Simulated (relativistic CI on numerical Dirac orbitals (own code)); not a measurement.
Calculated levels, Lr XLVIII

Calculated at this level of theory: Dirac-Coulomb-Breit CI, orbitals from a KLI potential per configuration, model QED (radiative potential, 1s self-energy scaled to tabulated hydrogen-like ionisation energies), unscaled Slater integrals (own radial code, finite nucleus).

Configuration list (outside the closed core [Ar] 3d10): 4s2 4p6 4d10 4f10, 4s2 4p6 4d9 4f11, 4s2 4p6 4d10 4f9 5s, 4s2 4p6 4d8 4f12, 4s2 4p5 4d10 4f11, 4s2 4p6 4d10 4f8 5s2, 4s2 4p6 4d10 4f9 5p, 4s2 4p6 4d10 4f8 5s 5p, 4s2 4p6 4d9 4f10 5s, 4s2 4p4 4d10 4f12, 4s 4p6 4d10 4f11, 4s2 4p5 4d9 4f12, 4p6 4d10 4f12, 4s 4p6 4d9 4f12, 4p6 4d10 4f11 5s, 4p6 4d10 4f11 5p, 4p6 4d10 4f10 5s2. Levels of other configurations are missing.

The lowest level is 4s2 4p6 4d10 4f10 5I_8, with 53 % of that term; Hund's rules for 4s2 4p6 4d10 4f10 give 5I with J = 8, in agreement.

| No. | Configuration | Term | J | E (cm⁻¹) | % | Next component (%) | Landé g |
| --- | --- | --- | --- | --- | --- | --- | --- |
| 1 | 4s2 4p6 4d10 4f10 | 5I | 8 | 0 | 53 | 37 3K | 1.170 |
| 2 | 4s2 4p6 4d10 4f10 | 3G | 5 | 57010 | 47 | 18 5F | 1.166 |
| 3 | 4s2 4p6 4d10 4f10 | 3D | 2 | 65351 | 29 | 24 3P | 1.172 |
| 4 | 4s2 4p6 4d10 4f10 | 3H | 6 | 96115 | 48 | 25 5G | 1.162 |
| 5 | 4s2 4p6 4d10 4f10 | 3F | 4 | 110489 | 50 | 17 5F | 1.184 |
| 6 | 4s2 4p6 4d10 4f10 | 3F | 4 | 118066 | 37 | 25 1G | 1.122 |
| 7 | 4s2 4p6 4d10 4f10 | 1D | 2 | 162885 | 28 | 22 3P | 1.163 |
| 8 | 4s2 4p6 4d10 4f10 | 5I | 7 | 181803 | 75 | 22 3K | 1.129 |
| 9 | 4s2 4p6 4d10 4f10 | 5I | 8 | 214608 | 37 | 24 1L | 1.093 |
| 10 | 4s2 4p6 4d10 4f10 | 5F | 5 | 235378 | 37 | 26 3H | 1.134 |
| 11 | 4s2 4p6 4d10 4f10 | 3G | 4 | 238369 | 38 | 26 5F | 1.059 |
| 12 | 4s2 4p6 4d10 4f10 | 5G | 6 | 243657 | 42 | 29 3H | 1.196 |
| 13 | 4s2 4p6 4d10 4f10 | 3P | 0 | 248191 | 55 | 24 1S |  |
| 14 | 4s2 4p6 4d10 4f10 | 5F | 3 | 249284 | 42 | 31 3D | 1.219 |
| 15 | 4s2 4p6 4d10 4f10 | 3D | 1 | 249753 | 53 | 26 5F | 0.571 |
| 16 | 4s2 4p6 4d10 4f10 | 5S | 2 | 252228 | 36 | 30 3F | 1.330 |
| 17 | 4s2 4p6 4d10 4f10 | 3L | 9 | 252512 | 80 | 20 3M | 1.083 |
| 18 | 4s2 4p6 4d10 4f10 | 5G | 5 | 268938 | 48 | 23 5F | 1.231 |
| 19 | 4s2 4p6 4d10 4f10 | 3I | 7 | 272790 | 49 | 21 3K | 1.057 |
| 20 | 4s2 4p6 4d10 4f10 | 3M | 10 | 281413 | 83 | 17 1N | 1.075 |
| 21 | 4s2 4p6 4d10 4f10 | 3F | 3 | 283098 | 44 | 28 5G | 1.033 |
| 22 | 4s2 4p6 4d10 4f10 | 5D | 4 | 283209 | 31 | 18 1G | 1.129 |
| 23 | 4s2 4p6 4d10 4f10 | 1I | 6 | 299603 | 32 | 29 3H | 1.018 |
| 24 | 4s2 4p6 4d10 4f10 | 3G | 5 | 305243 | 28 | 24 3H | 1.021 |
| 25 | 4s2 4p6 4d10 4f10 | 5D | 3 | 312425 | 41 | 35 3F | 1.268 |
| 26 | 4s2 4p6 4d10 4f10 | 3H | 4 | 316808 | 35 | 31 1G | 0.998 |
| 27 | 4s2 4p6 4d10 4f10 | 3H | 6 | 318220 | 27 | 26 3I | 1.060 |
| 28 | 4s2 4p6 4d10 4f10 | 1D | 2 | 318762 | 29 | 21 3P | 1.072 |
| 29 | 4s2 4p6 4d10 4f10 | 1L | 8 | 328367 | 40 | 37 3K | 1.037 |
| 30 | 4s2 4p6 4d10 4f10 | 1K | 7 | 346877 | 38 | 32 3K | 1.041 |

Energies count from the lowest computed level.

The mean weight of the leading LS term, summed over parents, in these 30 levels is 44 %, and that of the leading jj configuration (from the same eigenvectors) 95 %, so jj coupling describes them better and the LS labels are nominal.

At this charge energies of transitions that change n are usually good to better than 1 %, and those within a shell (Δn = 0) to a few per cent.

LS names give the leading component of a level, which can be under half, so a name can repeat, a term be missing and a line seem to break the LS rules.

The run behind this took 12 s of wall time on one thread (processor not recorded).
